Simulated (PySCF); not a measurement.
**Ionisation energy along the 15-electron series**

Calculated with PySCF 2.14 and a two-component X2C-1e Hamiltonian (Gaussian nucleus, no Breit or QED terms), each ion in its own even-tempered basis scaled to its charge; GMP2 freezes 1s2 and drops the highest virtual spinors. Values in eV. NIST values: (m) measured, (s) semi-empirical, (t) theoretical.

| ion | configuration | GHF (spin-free) | GMP2 (spin-free) | GHF (screened spin-orbit) | GMP2 (screened spin-orbit) | NIST |
| --- | --- | --- | --- | --- | --- | --- |
| Cf⁸³⁺ | [Ne] 3s2 3p3 | 12238.7 | 12239.5 | 11832.9 | 11833.9 | 11820 ± 190 (t) |
| Es⁸⁴⁺ | [Ne] 3s2 3p3 | 12540.1 | 12540.9 | 12115.8 | 12116.6 | 12110 ± 200 (t) |
| Fm⁸⁵⁺ | [Ne] 3s2 3p3 | 12846.0 | 12846.9 | 12402.3 | 12403.2 | 12390 ± 220 (t) |

Between Z = 98 and Z = 100 the GMP2 (screened spin-orbit) value grows as Z to the power 2.33.
